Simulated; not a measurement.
All-electron atom: Mt in [Rn] 5f14 6d7 7s2 (a chosen configuration; the ground configuration is not known).

All-electron calculation, scalar-relativistic Kohn-Sham, BLYP, spin-polarised, spherical densities, point nucleus; open shells are filled with parallel spins first (spin-orbit coupling, left out, can overturn this in heavy ions). Program: a radial shooting solver on a logarithmic mesh with Libxc functionals.

Energy parts (hartree):
total: -43704.0022
kinetic: 57373.0596
electron-nucleus: -116106.8066
Hartree: 15680.6497
exchange-correlation: -650.9049

Orbitals (lengths in bohr, moments of r in powers of bohr; r(90%) holds 90 % of the orbital's charge):
orbital  occ.  eigenvalue (hartree)   <1/r>  r(90%)
1s down     1             -6602.130   178.3  0.0195
1s up       1             -6602.130   178.3  0.0195
2s up       1             -1326.261   41.93  0.0681
2s down     1             -1326.258   41.93  0.0681
2p up       3             -1008.796   30.22  0.0709
2p down     3             -1008.793   30.22  0.0709
3s up       1             -352.3265   14.97   0.166
3s down     1             -352.3254   14.97   0.166
3p up       3             -267.4552   11.81   0.182
3p down     3             -267.4541   11.81   0.182
3d up       5             -214.2783   10.68   0.173
3d down     5             -214.2762   10.68   0.173
4s up       1             -98.85059   6.536   0.343
4s down     1             -98.84799   6.536   0.343
4p up       3             -71.43177   5.345   0.386
4p down     3             -71.42949   5.345   0.386
4d up       5             -51.18321   4.792   0.408
4d down     5             -51.18049   4.792   0.408
4f up       7             -31.94678   4.439   0.402
4f down     7             -31.94417   4.439   0.402
5s up       1             -24.76421   3.076   0.671
5s down     1             -24.75800   3.076   0.671
5p up       3             -15.74150   2.522   0.780
5p down     3             -15.73602   2.522   0.780
5d up       5              -8.47883   2.145   0.902
5d down     5              -8.47345   2.145   0.902
6s up       1              -4.15974   1.364    1.41
6s down     1              -4.13608   1.369    1.40
6p up       3              -1.86937   1.036    1.81
5f up       7              -1.82524   1.677    1.18
6p down     3              -1.82491   1.042    1.80
5f down     7              -1.81382   1.681    1.18
7s up       1              -0.31294  0.4783    3.91
7s down     1              -0.27549  0.4632    4.07
6d up       5              -0.23178  0.6584    3.06
6d down     2              -0.17990  0.6468    3.20

The highest occupied level is 6d down at -4.895 eV. Summed over all electrons, <r^2> = 82.20 bohr^2, which gives a Langevin (diamagnetic) susceptibility term of -65.1 x 10^-6 cm^3/mol. The density falls to 0.001 e/bohr^3 at r = 4.55 bohr. Spin moment in Bohr magnetons: 3.

Timing: the run behind this took 0.57 s on one thread (processor not recorded).
